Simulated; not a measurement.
Reactions of `N[CH](F)[InH2]`.

Gas-phase electronic energies from the program, PBE0-D4/def2-TZVP geometries. CCSD(T)/CBS is the MP2 limit (def2-TZVPP, def2-QZVPP) plus CCSD(T) − MP2 in def2-TZVPP, frozen cores. This one scheme is used for every species, atoms too. For atomizations the MP2-based limit and the directly extrapolated one differ by several kJ/mol either way, and by 10 to 25 for some Ge, Se and Sn compounds, so smaller differences from it don't rank the levels. Functionals use def2-TZVPP. B3LYP here is the variant with VWN-RPA as its local correlation; programs differ in this. Open shells (•) are unrestricted, without spin–orbit coupling. Spin–orbit coupling would lower the free atoms: a little for C, F; strongly for In. def2 core potentials past Kr. For As, In outer-core shells are correlated without core-valence functions, so the limit isn't a true one: a few kJ/mol of doubt a bond, and 10 to 20 or more in all where bonds break to atoms. Scalar relativity is left out up to krypton. One conformer a species, not always the lowest.

```json
{"reaction": "`N[CH](F)[InH2]` + `[CH3][Zn][CH2]S` → `[CH3][Zn][CH2][InH2]` + `NC(F)S`", "PBE0-D4 (eV)": "-0.41", "B3LYP-D4 (eV)": "-0.34", "CCSD/CBS(def2) (eV)": "-0.42", "ωB97X-V (eV)": "-0.38", "CCSD(T)/CBS(def2) (eV)": "-0.43"}
{"reaction": "`N[CH](F)[InH2]` + H₂ → `NCF` + `[InH3]`", "PBE0-D4 (eV)": "-0.65", "B3LYP-D4 (eV)": "-0.60", "CCSD/CBS(def2) (eV)": "-0.64", "ωB97X-V (eV)": "-0.65", "CCSD(T)/CBS(def2) (eV)": "-0.57"}
{"reaction": "`N[CH](F)[InH2]` + silanol → `NC(F)O[SiH3]` + `[InH3]`", "PBE0-D4 (eV)": "-0.06", "B3LYP-D4 (eV)": "-0.04", "CCSD/CBS(def2) (eV)": "0.01", "ωB97X-V (eV)": "-0.12", "CCSD(T)/CBS(def2) (eV)": "0.03"}
{"reaction": "`N[CH](F)[InH2]` + H₂ → `N[CH2][InH2]` + H–F", "PBE0-D4 (eV)": "-0.64", "B3LYP-D4 (eV)": "-0.55", "CCSD/CBS(def2) (eV)": "-0.79", "ωB97X-V (eV)": "-0.57", "CCSD(T)/CBS(def2) (eV)": "-0.75"}
{"reaction": "`N[CH](F)[InH2]` → C• + F• + 5 H• + In• + N•", "PBE0-D4 (eV)": "28.19", "B3LYP-D4 (eV)": "28.20", "CCSD/CBS(def2) (eV)": "27.79", "ωB97X-V (eV)": "28.51", "CCSD(T)/CBS(def2) (eV)": "28.28"}
{"reaction": "`N[CH](F)[InH2]` + ethylmethylamine → `CC[N](C)[InH2]` + `NCF`", "PBE0-D4 (eV)": "-0.58", "B3LYP-D4 (eV)": "-0.60", "CCSD/CBS(def2) (eV)": "-0.68", "ωB97X-V (eV)": "-0.58", "CCSD(T)/CBS(def2) (eV)": "-0.72"}
{"reaction": "`N[CH](F)[InH2]` + arsine → `N[CH]([AsH2])[InH2]` + H–F", "PBE0-D4 (eV)": "-0.18", "B3LYP-D4 (eV)": "-0.08", "CCSD/CBS(def2) (eV)": "-0.30", "ωB97X-V (eV)": "-0.02", "CCSD(T)/CBS(def2) (eV)": "-0.35"}
{"reaction": "`N[CH](F)[InH2]` + `BC(=C)O` → `BC(=C)[O][InH2]` + `NCF`", "PBE0-D4 (eV)": "-0.78", "B3LYP-D4 (eV)": "-0.85", "CCSD/CBS(def2) (eV)": "-0.90", "ωB97X-V (eV)": "-0.84", "CCSD(T)/CBS(def2) (eV)": "-0.90"}
{"reaction": "`N[CH](F)[InH2]` + `[SiH3]N[SiH3]` → `[SiH3][N]([SiH3])[InH2]` + `NCF`", "PBE0-D4 (eV)": "-0.82", "B3LYP-D4 (eV)": "-0.81", "CCSD/CBS(def2) (eV)": "-0.94", "ωB97X-V (eV)": "-0.82", "CCSD(T)/CBS(def2) (eV)": "-0.96"}
{"reaction": "`N[CH](F)[InH2]` + `CON` → `[NH2][InH2]` + `COC(N)F`", "PBE0-D4 (eV)": "-2.58", "B3LYP-D4 (eV)": "-2.55", "CCSD/CBS(def2) (eV)": "-2.73", "ωB97X-V (eV)": "-2.61", "CCSD(T)/CBS(def2) (eV)": "-2.71"}
```

Largest T1 diagnostic: 0.017, for `BC(=C)[O][InH2]`.

Wall times of runs on species here (2 to 15 atoms): PBE0-D4/def2-TZVPP single point (22 runs), 0.05 to 15 s each on 2 to 8 threads; B3LYP-D4/def2-TZVPP single point (22 runs), 0.1 to 17 s each on 2 to 8 threads; CCSD(T)/def2-QZVPP single point (7 runs), 0.15 s to 2.5 min each on 2 threads, plus one NVIDIA H100 GPU for 3 of the runs; MP2/def2-QZVPP single point (13 runs), 4.3 to 74 s each on 2 to 8 threads; CCSD(T)/def2-TZVPP single point (20 runs), 0.1 s to 6.5 min each on 2 to 8 threads, plus one NVIDIA H100 GPU for 3 of the runs; PBE0-D4/def2-TZVP vibrational analysis (21 runs), 0.15 s to 6.5 min each on 2 to 8 threads. They ran on various AMD EPYC, Arm Neoverse and Intel Xeon processors (where recorded). Some hosts and some GPUs were shared, so the times are rough. The program was a development build.
